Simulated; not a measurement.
Results at the PBE0-D4/def2-TZVP geometry: HOMO–LUMO gap (PBE/def2-TZVPP) 4.38 eV; LUMO energy (PBE/def2-TZVPP) -0.79 eV; size of the dipole moment (PBE/def2-TZVPP) 3.25 D.

Each molecule was computed in one conformer, which needn't be the lowest.

Which molecule gave them?
A. `[CH3][Hf]([NH2])([NH2])[O][SiH3]`
B. `[CH3][Hf]([OH])([OH])[OH]`
C. `C[N](C)[Hf]([Br])([N](C)C)[N](C)C`
D. `C[N](C)[Hf]([OH])([OH])[CH2]C(C)(C)C`

C. The others give `C[N](C)[Hf]([OH])([OH])[CH2]C(C)(C)C`: 4.34, -0.62, 2.27; `[CH3][Hf]([OH])([OH])[OH]`: 5.23, -0.65, 2.25; `[CH3][Hf]([NH2])([NH2])[O][SiH3]`: 4.91, -0.89, 1.79.

Wall-clock times of runs on species here: PBE0-D4/def2-TZVP vibrational analysis (2 runs), 2 min each. They ran on 2 to 4 threads of AMD EPYC 7R13 or Intel Xeon Platinum 8488C, plus one NVIDIA H100 GPU for one of the runs. Shared hosts and GPUs; development build.
